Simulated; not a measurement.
Reaction (formal exchange of groups at the Si–C bond): `F[SiH2]C1[SiH2][SiH2]1` + `N[SiH2]F` → `N[SiH](F)[SiH2]F` + `C1[SiH2][SiH2]1`

Computed with an electronic-structure code on PBE0-D4/def2-TZVP structures; ΔE is electronic, products minus reactants. CCSD(T)/CBS is the MP2 limit (def2-TZVPP, def2-QZVPP) plus CCSD(T) − MP2 in def2-TZVPP, frozen cores. Functionals use def2-TZVPP. B3LYP here is the variant with VWN-RPA as its local correlation; programs differ in this. One conformer a species, not always the lowest. Close contacts that the SMILES don't draw, and that count in the energies: H···Si 1.63 Å in `F[SiH2]C1[SiH2][SiH2]1`.

Task: Is it downhill or uphill in electronic energy at CCSD(T)/CBS, and by how much? (Estimate.)

Result: Computed: Uphill: ΔE = +4.4 kcal/mol.

Task: What do these levels give: B3LYP-D4, r2SCAN, B3LYP, MP2/def2-TZVPP, CCSD/def2-TZVPP, HF/def2-QZVPP? (Estimate.)

Result: Computed: B3LYP-D4 2.7, r2SCAN 1.0, B3LYP 1.0, MP2/def2-TZVPP 6.3, CCSD/def2-TZVPP 4.3, HF/def2-QZVPP 1.0 kcal/mol.

Largest T1 diagnostic among the species: 0.014.

In def2-TZVPP, CCSD(T) changes the Hartree–Fock value by +4.1 kcal/mol (the triples alone add +0.6 kcal/mol) and MP2 changes it by +5.5 kcal/mol. The D4 term adds +1.8 kcal/mol with B3LYP and +0.9 kcal/mol with PBE0; it sums over pairs of atoms, weighted by their polarisabilities, and B3LYP, whose exchange is more repulsive, gets the larger term.

Wall times of runs on species here (7 to 12 atoms): PBE0-D4/def2-TZVPP single point (4 runs), 1.8 to 3.7 s each; MP2/def2-QZVPP single point (4 runs), 8.5 to 25 s each; PBE0-D4/def2-TZVP relaxation (4 runs), 12 to 38 s each; CCSD(T)/def2-TZVPP single point (4 runs), 21 s to 3.2 min each. They ran on 2 to 4 threads of AMD EPYC 7B13 or Arm Neoverse V1 (where recorded). Some hosts were shared with other jobs. The program was a development build.
